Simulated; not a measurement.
All-electron atom: Ge in [Ar] 3d9 4s1 4p4 (not the ground configuration). Calculated with a radial shooting solver on a logarithmic mesh with Libxc functionals: scalar-relativistic Kohn-Sham, SCAN, spin-polarised, spherical densities, finite nucleus; open shells are filled with parallel spins first; meta-GGA in the generalised Kohn-Sham scheme; Fermi nuclear charge, rms radius 4.0742 fm.

Normalised radial functions P(r) = r R(r), r in bohr:

r,3d up,4p up
0.001795,0.0000,0.0004
0.002073,0.0000,0.0005
0.002375,0.0000,0.0006
0.002721,0.0000,0.0008
0.003143,0.0000,0.0011
0.003601,0.0000,0.0014
0.004125,0.0000,0.0017
0.004764,0.0001,0.0023
0.005458,0.0001,0.0029
0.006253,0.0001,0.0037
0.007164,0.0002,0.0048
0.008274,0.0003,0.0062
0.009479,0.0004,0.0079
0.01086,0.0005,0.0101
0.01254,0.0008,0.0130
0.01437,0.0012,0.0165
0.01646,0.0018,0.0209
0.01901,0.0026,0.0266
0.02178,0.0039,0.0332
0.02496,0.0056,0.0412
0.02882,0.0083,0.0514
0.03302,0.0119,0.0627
0.03783,0.0170,0.0759
0.04369,0.0246,0.0916
0.05005,0.0346,0.1080
0.05734,0.0485,0.1253
0.06623,0.0685,0.1438
0.07587,0.0940,0.1600
0.08693,0.1275,0.1732
0.1004,0.1737,0.1816
0.115,0.2292,0.1817
0.1318,0.2975,0.1714
0.151,0.3797,0.1484
0.1744,0.4816,0.1083
0.1998,0.5901,0.0555
0.2289,0.7073,-0.0102
0.2643,0.8356,-0.0891
0.3028,0.9509,-0.1646
0.3469,1.0525,-0.2320
0.4006,1.1340,-0.2832
0.459,1.1774,-0.3026
0.5259,1.1816,-0.2862
0.6073,1.1407,-0.2264
0.6958,1.0625,-0.1323
0.7972,0.9530,-0.0089
0.9206,0.8150,0.1459
1.055,0.6748,0.2956
1.208,0.5351,0.4370
1.396,0.3985,0.5635
1.599,0.2866,0.6490
1.832,0.1968,0.6939
2.116,0.1242,0.6925
2.424,0.0743,0.6489
2.777,0.0410,0.5721
3.181,0.0207,0.4742
3.674,0.0093,0.3622
4.209,0.0036,0.2625
4.823,0.0013,0.1761
5.57,0.0004,0.1057
6.381,0.0001,0.0597
7.311,0.0000,0.0306
8.443,0.0000,0.0134
9.673,0.0000,0.0054

3d up: eigenvalue -42.258 eV, 0 radial nodes, <r> = 0.702 bohr, 90 % of the charge inside 1.17 bohr. 4p up: eigenvalue -7.163 eV, 2 radial nodes at r = 0.224, 0.804 bohr, <r> = 2.42 bohr, 90 % of the charge inside 3.70 bohr.

Empty levels of this run are not shown, since the potential may be unsettled where no density lies.

The run behind this needed 0.2 s of wall time on one thread (processor not recorded).
